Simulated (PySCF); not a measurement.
C₅H₉O₂, charge -1, singlet, geometry from GFN2-xTB (a state made from the parent by changing its charge) (in this run its highest filled SCF level lies above zero, so its values depend strongly on the basis, on diffuse functions most of all). Base run: CCSD(T)/STO-3G run with PySCF.

The PySCF input:
```python
from pyscf import gto, scf, cc

mol = gto.M(
    atom='''
C     0.658972    1.241133    1.025878
C     0.401553   -0.103413    0.345213
C    -0.061725   -1.121599    1.382339
C     1.667630   -0.582565   -0.355058
C    -0.783737    0.150388   -0.716912
O    -1.912527    0.250456   -0.219463
O    -0.440211    0.247853   -1.900228
H     0.995254    1.973792    0.293020
H     1.420546    1.156534    1.809133
H    -0.264437    1.604801    1.473550
H     0.633259   -1.181490    2.225958
H    -1.044047   -0.828808    1.748291
H    -0.148788   -2.110595    0.932906
H     1.904510    0.091085   -1.175646
H     1.514810   -1.575521   -0.775381
H     2.514646   -0.619932    0.336936
''',
    basis='sto-3g',
    charge=-1,
    spin=0,
    verbose=4,
)

mf = scf.RHF(mol)
mf.kernel()

mycc = cc.CCSD(mf)
mycc.kernel()
et = mycc.ccsd_t()
print('E(CCSD(T)) = %.10f' % (mycc.e_tot + et))
mf.analyze()
```

Variants of this job, named by their change:

```tsv
change	ΔE vs base (kcal/mol)	MP2 correlation (Eh)	CC correlation without the perturbative part (Eh)	basis functions
base	0.000	-0.35798	-0.43295	44
density fitting = JK and correlation	-0.388	-0.35791	-0.43290	44
method = mp2	56.07	-0.35798	-	44
cc.conv_tol = 1e-9	0.000	-0.35798	-0.43295	44
cc.iterative_damping = 0.8	0.000	-0.35798	-0.43295	44
cc.level_shift = 0.2	0.000	-0.35798	-0.43295	44
cc.conv_tol = 1e-5	0.000	-0.35798	-0.43295	44
frozen = 7	1.42	-0.35546	-0.43073	44
cc.diis_space = 3	0.000	-0.35798	-0.43295	44
frozen = 8	11.90	-0.34078	-0.41484	44
```
